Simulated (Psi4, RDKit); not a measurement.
Conformational energy of SMILES O=Cc1cccc([SeH])c1 (C7H6OSe). Scanned: dihedral O1–C2–C3–C4; all other coordinates were relaxed at GFN2-xTB. Points at φ and −φ are mirror images. Heavy atoms are numbered in the order of the SMILES O=Cc1cccc([SeH])c1, hydrogens after them in the order of the atoms that carry them; the mirror image has the same energies with the sign of each dihedral reversed.

Computed with: UFF // GFN2-xTB (RDKit); PBE-D3(BJ)/def2-SVP // GFN2-xTB (Psi4).

Energies relative to the lowest point of each profile, in eV:

```json
[
 {"φ / °": "-150", "UFF": "0.066"},
 {"φ / °": "-90", "UFF": "0.397"},
 {"φ / °": "-75", "UFF": "0.363"},
 {"φ / °": "-45", "UFF": "0.158"},
 {"φ / °": "0", "UFF": "0.000"},
 {"φ / °": "45", "UFF": "0.158"},
 {"φ / °": "60", "UFF": "0.268"},
 {"φ / °": "75", "UFF": "0.363"},
 {"φ / °": "120", "UFF": "0.247"},
 {"φ / °": "135", "UFF": "0.144"},
 {"φ / °": "150", "UFF": "0.066"},
 {"φ / °": "180", "UFF": "0.003"}
]
```

Problem. What does PBE-D3(BJ)/def2-SVP give at the same points?

Solution. -150: 0.092; -90: 0.459; -75: 0.422; -45: 0.216; 0: 0.015; 45: 0.216; 60: 0.329; 75: 0.422; 120: 0.313; 135: 0.193; 150: 0.092; 180: 0.000 (eV).
